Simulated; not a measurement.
The structure below was handed to an optimiser as a first guess. [HfCl2(OH)]+, multiplicity 1.

```xyz
5

Hf    -0.0300    -0.0578    -0.6331
Cl    -2.0342    -0.9687    -0.0851
Cl    -0.6424     2.0366    -1.2433
O      1.0460    -0.1697     0.7746
H      1.6606    -0.8405     1.1868
```
Charge +1, spin multiplicity 1.

**Question.** Where does a relaxation with PBE0/def2-TZVP with def2 ECPs, unrestricted take it?

**Answer.** After 12 energy evaluations the energy has fallen by 11.9 kcal/mol and the intended bonds are there, in a shape that is pyramidal, angles summing to 330°. The end point (Cs): minimum.

Final distances Hf1–Cl2 2.271 Å, Hf1–Cl3 2.271 Å, Hf1–O4 1.844 Å; angles at Hf1 110, 110, 110°.

No other multiplicity that converged ends lower. At the end point <S²> = 0.00. Spin–orbit coupling is left out, which matters for heavy atoms. Bonds are judged by distance (1.2 times the sum of covalent radii, 1.32 for bridging hydrogen, 1.5 where pieces are held stiffly; atoms across a flat four-ring of two O, N, S or halogen bridges, and doubly bridged s-block atoms, are not joined).
